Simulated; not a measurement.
All-electron atom: Fr in [Rn] 6d1 (not the ground configuration).

All-electron calculation, Dirac Kohn-Sham, PBE, spin-unpolarised, spherical densities, point nucleus; open shells are shared between the two j in proportion to 2j + 1. Program: a radial shooting solver on a logarithmic mesh with Libxc functionals.

Energy parts (eV):
part                       energy
total                  -662017.17
kinetic                 789964.90
electron-nucleus      -1691076.23
Hartree                 250876.57
exchange-correlation    -11782.41

Orbitals (lengths in bohr, moments of r in powers of bohr; <r^-3> diverges for s and p1/2; r(max) is where P^2 peaks; r(90%) holds 90 % of the orbital's charge):
orbital  occ.  eigenvalue (eV)  r(90%)       <r^4>  <r^-3>    r(max)  small-component weight
1s1/2       2        -101212.1  0.0272   2.618e-07       -  0.008939                1.12e-01
2s1/2       2        -18496.47  0.0968  0.00003655       -   0.05273                2.61e-02
2p1/2       2        -17798.15  0.0843  0.00002126       -   0.03815                2.62e-02
2p3/2       4        -14887.91  0.0970  0.00003695   28870   0.04646                2.26e-02
3s1/2       2        -4561.878   0.236    0.001308       -    0.1485                8.88e-03
3p1/2       2        -4246.062   0.227    0.001122       -    0.1380                8.83e-03
3p3/2       4        -3585.667   0.251    0.001681    6990    0.1546                7.78e-03
3d3/2       4        -3077.188   0.226    0.001082    1236    0.1195                7.67e-03
3d5/2       6        -2939.646   0.233    0.001218   980.6    0.1239                7.40e-03
4s1/2       2        -1103.879   0.501     0.02751       -    0.3321                3.14e-03
4p1/2       2        -964.3206   0.507     0.02851       -    0.3287                3.04e-03
4p3/2       4        -797.2645   0.557     0.04156    1782    0.3617                2.64e-03
4d3/2       4        -572.6045   0.572     0.04556   291.0    0.3509                2.43e-03
4d5/2       6        -541.5394   0.587     0.05075   225.1    0.3606                2.33e-03
4f5/2       6        -247.8802   0.618     0.06265   52.90    0.3122                1.98e-03
4f7/2       8        -240.2622   0.626     0.06619   49.84    0.3165                1.94e-03
5s1/2       2        -221.3842    1.06      0.5620       -    0.7049                9.32e-04
5p1/2       2        -170.2220    1.13      0.7094       -    0.7314                8.42e-04
5p3/2       4        -134.4475    1.25       1.059   378.6    0.8045                7.10e-04
5d3/2       4         -60.8291    1.50       2.185   47.44    0.8934                5.23e-04
5d5/2       6         -55.8656    1.55       2.493   36.07    0.9193                4.94e-04
6s1/2       2         -28.8574    2.54       18.09       -     1.583                1.92e-04
6p1/2       2         -16.1572    3.00       35.55       -     1.780                1.40e-04
6p3/2       4         -11.6036    3.45       62.11   45.70     2.009                1.06e-04
7s1/2       0          -2.5179    8.29        1981       -     4.498                1.83e-05
7p1/2       0          -1.1077    12.0        8788       -     6.753                7.22e-06
7p3/2       0          -0.9223    13.3       13280   1.890     7.708                5.56e-06
6d3/2     0.4          -0.6591    11.6        7608  0.8221     3.879                1.39e-05
6d5/2     0.6          -0.5819    12.5       10280  0.5148     4.428                1.10e-05

The highest occupied level is 6d5/2 at -0.582 eV. The configuration is held as typed, so some empty levels lie below it. Summed over all electrons, <r^2> = 130.6 bohr^2, which gives a Langevin (diamagnetic) susceptibility term of -103 x 10^-6 cm^3/mol.

The calculation behind this took 0.32 s of wall time on one thread (processor not recorded).
